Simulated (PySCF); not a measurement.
F6Mo, charge -1, doublet, geometry from GFN2-xTB (such geometries of metal compounds can be far from the true shape) (the multiplicity is a formal guess) (all electrons, no relativity); PySCF with CAMB3LYP/3-21G.

This input is right and runs as meant.

PySCF was given this input:
```python
from pyscf import gto, scf, dft

mol = gto.Mole()
mol.atom = '''
    Mo   -0.000000   -0.000000   -0.000000
    F     1.140238   -0.481208   -1.451712
    F    -1.140238    0.481208    1.451712
    F    -1.112596    0.749366   -1.122278
    F    -0.930779   -1.655156   -0.182429
    F     0.930779    1.655156    0.182429
    F     1.112596   -0.749366    1.122278
'''
mol.basis = '3-21g'
mol.charge = -1
mol.spin = 1
mol.verbose = 4
mol.build()

mf = dft.UKS(mol)
mf.xc = 'camb3lyp'
mf.kernel()
mf.analyze()
```

It converges to -4554.95946 Eh.

Edit:
```diff
 mol.charge = -1
-mol.spin = 1
 mol.build()
```

Task: Predict the outcome of the edited job.

Result: spin was left out for an open shell. The program stops before any SCF cycle: `RuntimeError: Electron number 97 and spin 0 are not consistent`.

Edit:
```diff
 mol.atom = '''
-    Mo   -0.000000   -0.000000   -0.000000
-    F     1.140238   -0.481208   -1.451712
-    F    -1.140238    0.481208    1.451712
-    F    -1.112596    0.749366   -1.122278
-    F    -0.930779   -1.655156   -0.182429
-    F     0.930779    1.655156    0.182429
-    F     1.112596   -0.749366    1.122278
+Mox   -0.00000000   -0.00000000   -0.00000000
+F     1.14023768   -0.48120813   -1.45171224
+F    -1.14023768    0.48120813    1.45171224
+F    -1.11259570    0.74936569   -1.12227778
+F    -0.93077908   -1.65515604   -0.18242930
+F     0.93077908    1.65515604    0.18242930
+F     1.11259570   -0.74936569    1.12227778
 '''
```

Task: What happens when this is run?

Result: The element symbol of atom 1 was typed as Mox. The program stops before any SCF cycle: `RuntimeError: Unsupported atom symbol MOX`.

Edit:
```diff
 mol.basis = '3-21g'
-mol.charge = -1
 mol.spin = 1
```

Task: What happens when this is run?

Result: The charge was left out. The program stops before any SCF cycle: `RuntimeError: Electron number 96 and spin 1 are not consistent`.

Edit:
```diff
 mf = dft.UKS(mol)
-mf.xc = 'camb3lyp'
+mf.xc = 'cammb3lyp'
 mf.kernel()
```

Task: Predict the outcome of the edited job.

Result: The functional is misspelt as cammb3lyp. The program stops before any SCF cycle: `KeyError: "LibXCFunctional: name 'CAMMB3LYP' not found."`.

Edit:
```diff
-mf = dft.UKS(mol)
+mf = dft.RKS(mol)
 mf.xc = 'camb3lyp'
```

Task: Predict the outcome of the edited job.

Result: A restricted method was typed for an open shell. The run ends without an error, but with the result of another method (restricted open-shell): -4554.94531 Eh against -4554.95946 Eh for the correct input (8.88 kcal/mol). That is much more than spin polarisation usually gives for one unpaired d electron: the restricted run has probably settled in a higher state, with the electron in another d orbital, so the difference should not be read as the cost of the restriction alone.
